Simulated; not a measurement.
Reactions of C₂H₈GaN (`C[N](C)[GaH2]`).

Program: an electronic-structure code. Geometries: PBE0-D4/def2-TZVP. ΔE: electronic, gas phase. CCSD(T)/CBS adds triple-zeta CCSD(T) − MP2 to the extrapolated MP2 energy (def2 sets, frozen cores). This one scheme is used for every species. DFT in def2-TZVPP. def2 core potentials past Kr. For Ga, Ge, Sn, Te outer-core shells are correlated without core-valence functions, which leaves a few kJ/mol of doubt a bond. Scalar relativity is left out up to krypton. Each species was taken in one conformer, which may not be the lowest.

```
                                                                       reaction  ωB97M-V (eV)  HF/CBS(def2) (eV)  MP2/CBS(def2) (eV)
                       `C[N](C)[GaH2]` + `BC(=C)C` → `C=C(C)BC` + `C[NH][GaH2]`         -0.83              -0.78               -0.81
`C[N](C)[GaH2]` + `[CH3][GeH2][CH3]` → `[CH3][GeH]([CH3])[CH3]` + `C[NH][GaH2]`         -0.60              -0.58               -0.64
                                        `C[N](C)[GaH2]` + H₂ → `[GaH3]` + `CNC`          0.35               0.02                0.59
                               `C[N](C)[GaH2]` + `NBF` → `CNBF` + `C[NH][GaH2]`          0.07              -0.01                0.11
                            `C[N](C)[GaH2]` + `[SnH4]` → `[GaH2][SnH3]` + `CNC`          0.02              -0.09                0.07
                 `C[N](C)[GaH2]` + `BN[SiH2]C` → `BN(C)[SiH2]C` + `C[NH][GaH2]`          0.07               0.10                0.09
                        `C[N](C)[GaH2]` + `O[SiH3]` → `[SiH3][O][GaH2]` + `CNC`         -0.33              -0.58               -0.23
                                `C[N](C)[GaH2]` + `CCO` → `CC[O][GaH2]` + `CNC`         -0.09              -0.21               -0.01
                      `C[N](C)[GaH2]` + `CB[TeH]` → `C[B]([GaH2])[TeH]` + `CNC`          0.70               0.72                0.75
              `C[N](C)[GaH2]` + `C=CS[SiH2]C` → `C[SiH2][S][GaH2]` + `C=CN(C)C`         -0.83              -0.89               -0.76
```

Q: Give the CCSD(T)/CBS values in the same order. (Estimate.)

A: The calculation gave: -0.80, -0.60, 0.49, 0.09, 0.04, 0.08, -0.26, -0.03, 0.70, -0.74 eV.

Largest T1 diagnostic: 0.015, for `C[N](C)[GaH2]`.

Wall times of runs on species here (2 to 15 atoms): PBE0-D4/def2-TZVPP single point (24 runs), 0.05 to 6.5 s each on 2 to 4 threads; wB97M-V/def2-TZVPP single point (24 runs), 0.15 to 19 s each on 2 to 4 threads; PBE0-D4/def2-TZVP relaxation (24 runs), 0.15 s to 2.7 min each on 2 to 4 threads, plus one NVIDIA H100 GPU for one of the runs; PBE0-D4/def2-TZVP vibrational analysis (23 runs), 0.15 s to 4.2 min each on 2 to 4 threads, plus one NVIDIA H100 GPU for one of the runs. They ran on various AMD EPYC, Arm Neoverse and Intel Xeon processors (where recorded). Some hosts and some GPUs were shared, so the times are rough. The program was a development build.
